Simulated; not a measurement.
Reactions of `[CH3][In]([SiH3])[Cl]`.

Program: an electronic-structure code. Geometries: PBE0-D4/def2-TZVP. ΔE: electronic, gas phase. CCSD(T)/CBS is the MP2 limit (def2-TZVPP, def2-QZVPP) plus CCSD(T) − MP2 in def2-TZVPP, frozen cores. This one scheme is used for every species. Functionals use def2-TZVPP. Elements past krypton have def2 core potentials. For Br, I, In, Se outer-core shells are correlated without core-valence functions, which leaves a few kJ/mol of doubt a bond. Scalar relativity is left out up to krypton. Each species was taken in one conformer, which may not be the lowest.

| reaction | CCSD(T)/CBS(def2) (eV) |
| --- | --- |
| `[CH3][In]([SiH3])[Cl]` + `FB(F)[SeH]` → `[CH3][In]([Cl])[SeH]` + `FB(F)[SiH3]` | -0.10 |
| `[CH3][In]([SiH3])[Cl]` + `[NH2][Al]([OH])[F]` → `[NH2][Al]([F])[O][SiH3]` + `[CH3][InH][Cl]` | -0.78 |
| `[CH3][In]([SiH3])[Cl]` + `[Cl][Al]1[CH2][O]1` → `[CH3][In]([Cl])[Cl]` + `[SiH3][Al]1[CH2][O]1` | ? |
| `[CH3][In]([SiH3])[Cl]` + `N#CC1CC1` → `[CH3][In]([Cl])[C]#N` + `[SiH3]C1CC1` | -0.07 |
| `[CH3][In]([SiH3])[Cl]` + `N=C(O)[SiH3]` → `N=C([SiH3])O[SiH3]` + `[CH3][InH][Cl]` | ? |
| `[CH3][In]([SiH3])[Cl]` + `CBS` → `CBS[SiH3]` + `[CH3][InH][Cl]` | -0.15 |
| `[CH3][In]([SiH3])[Cl]` + `FBBCl` → `FBB[SiH3]` + `[CH3][In]([Cl])[Cl]` | ? |
| `[CH3][In]([SiH3])[Cl]` + `ClC1=CO[SiH2]1` → `[SiH3]C1=CO[SiH2]1` + `[CH3][In]([Cl])[Cl]` | -1.89 |
| `[CH3][In]([SiH3])[Cl]` + `BrC(Br)I` → `[CH3][In]([Cl])[I]` + `[SiH3]C(Br)Br` | -1.90 |
| `[CH3][In]([SiH3])[Cl]` + `N#CSC#N` → `N#CS[SiH3]` + `[CH3][In]([Cl])[C]#N` | -1.40 |

(1) Fill in the missing values. (Best estimate.)

Largest T1 diagnostic: 0.017, for `[SiH3][Al]1[CH2][O]1`.

Results:

(1) Computed: `[CH3][In]([SiH3])[Cl]` + `[Cl][Al]1[CH2][O]1` → `[CH3][In]([Cl])[Cl]` + `[SiH3][Al]1[CH2][O]1`: +0.49 eV; `[CH3][In]([SiH3])[Cl]` + `N=C(O)[SiH3]` → `N=C([SiH3])O[SiH3]` + `[CH3][InH][Cl]`: -0.48 eV; `[CH3][In]([SiH3])[Cl]` + `FBBCl` → `FBB[SiH3]` + `[CH3][In]([Cl])[Cl]`: +0.16 eV.

Wall times of runs on species here (5 to 12 atoms): PBE0-D4/def2-TZVPP single point (26 runs), 0.7 to 5.5 s each on 2 to 4 threads; PBE0-D4/def2-TZVP vibrational analysis (23 runs), 21 s to 3.4 min each on 2 to 4 threads, plus one NVIDIA H100 GPU for one of the runs. They ran on various AMD EPYC, Arm Neoverse and Intel Xeon processors (where recorded). Some hosts and some GPUs were shared with other jobs. The program was a development build.
